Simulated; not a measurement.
The program was given this input:
Input:
```yaml
crystal:
  periodic: [false, false, false]
  atoms:
    - {symbol: Ge, position_ang: [-0.00000000, -0.00000000, -1.58877700]}
    - {symbol: I, position_ang: [0.00000000, 0.00000000, 0.95926159]}
basis:
  gaussian:
    orbitals: STO-3G
hamiltonian:
  xc: blyp
magnetization: {spin_polarized: true, initial_magnetization: 1}
```

Question: What does this run give for the <S^2>, number of basis functions, total energy?

Answer: 
```
Item                               Value
-------------------------  -------------
<S^2>                              0.931
number of basis functions             45
total energy               -8905.5849 Eh
```

The state is a spin-contaminated, broken-symmetry doublet: a pure doublet has <S^2> = 0.75. It is the lowest minimum that the run's search found in this minimal basis; the nearly pure doublets it met were saddle points higher in energy. So these values describe this level of theory, not the real GeI molecule.

Question: Roughly what does it cost on one core?

Answer: roughly 15 core-seconds.
